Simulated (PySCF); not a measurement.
## Computed properties of NMP (C5H9NO), SMILES CN1CCCC1=O

C5H9NO, SMILES CN1CCCC1=O. The structure is a stationary point at B3LYP-D3(BJ)/def2-SVP. The values are those of a single conformer. All values are computed for the isolated molecule unless a solvent is named; none is compared with measurement here.

**Structure.** All 42 harmonic modes at B3LYP-D3(BJ)/def2-SVP (PySCF) are real, so it is a minimum. With heavy atoms numbered as in [CH3:1][N:2]1[CH2:3][CH2:4][CH2:5][C:6]1=[O:7], the shortest bond between them is C6–O7 at 1.215 Å and the longest C3–C4 at 1.541 Å.

**Vibrations.** The strongest infrared lines (harmonic, unscaled, degenerate partners summed) lie at 1833 cm⁻¹ (390 km/mol, C 66 %, O 31 %), 3001 cm⁻¹ (66 km/mol, H 97 %), 2974 cm⁻¹ (62 km/mol, H 94 %). The softest mode is at 154 cm⁻¹ and the zero-point energy is 86.9 kcal/mol.

**Electronic structure.** PBE0/def2-TZVP (PySCF) places the frontier levels at -6.90 and 0.81 eV, a gap of 7.71 eV, and gives a dipole moment of 3.93 D. PBE/def2-TZVP (PySCF) at the same geometry gives -5.52 and -0.25 eV, so its gap is 2.44 eV narrower. An orbital gap is neither the optical nor the fundamental gap.

**Excitations.** TDA-M06-2X/def2-SVPD (PySCF) has S1 at 5.67 eV (219 nm, f = 0.001, dark); the most intense of the 6 singlets computed lies at 7.21 eV (f = 0.20). T1 (TDA) is at 5.22 eV, 0.45 eV under S1. TDA-PBE/def2-SVPD (PySCF) puts S1 at 5.40 eV. No vertical singlet excitation falls in the visible range (under 3.1 eV).

**NMR.** GIAO shifts at B3LYP/pcSseg-1 (PySCF) (non-relativistic, atoms alike by connectivity averaged): ¹³C from 24.7 to 177.7 ppm against TMS; ¹H from 2.1 to 3.4 ppm against TMS.

**Solvation.** SMD-B3LYP/6-31G* (PySCF) gives -6.0 kcal/mol in water, -7.3 kcal/mol in 1-octanol, -7.0 kcal/mol in cyclohexanone (1 M in both phases, gas-phase geometry); of these solvents 1-octanol holds the molecule best.
